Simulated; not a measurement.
Isomers of C2H5FSeSi, relaxed with PBE0-D4/def2-TZVP; electronic energies, one conformer each and not always the lowest. Functionals use def2-TZVPP; CBS adds triple-zeta CCSD(T) − MP2 to the MP2 limit of def2-TZVPP and def2-QZVPP.

Outer-core shells of Se are correlated without core-valence functions. Scalar relativity is left out up to krypton. Spin–orbit coupling is left out.

Order them by energy at frozen-core CCSD(T)/CBS, lowest first. (An estimate is asked.)
A. `CC1(F)[SiH2][Se]1`
B. `F[SiH]1CC[Se]1`
C. `FC1([SeH])C[SiH2]1`

B (0.0 kcal/mol), A (62.7 kcal/mol), C (96.4 kcal/mol).

How do B3LYP-D4, B3LYP, MP2/CBS(def2), HF/CBS(def2) place them (kcal/mol, against `F[SiH]1CC[Se]1`)? (An estimate is asked.)

The program gave:
| isomer | B3LYP-D4 | B3LYP | MP2/CBS(def2) | HF/CBS(def2) |
| --- | --- | --- | --- | --- |
| `CC1(F)[SiH2][Se]1` | 59.6 | 59.5 | 64.7 | 66.1 |
| `FC1([SeH])C[SiH2]1` | 92.5 | 92.4 | 99.7 | 99.9 |

B3LYP here is the variant with VWN-RPA as its local correlation; programs differ in this.

Wall-clock times of runs on species here (10 atoms): PBE0-D4/def2-TZVPP single point (3 runs), 4.1 to 4.8 s each; CCSD(T)/def2-TZVPP single point (3 runs), 4.5 to 4.8 min each. They ran on 4 threads of Arm Neoverse V1. The hosts were shared, and the program was a development build.
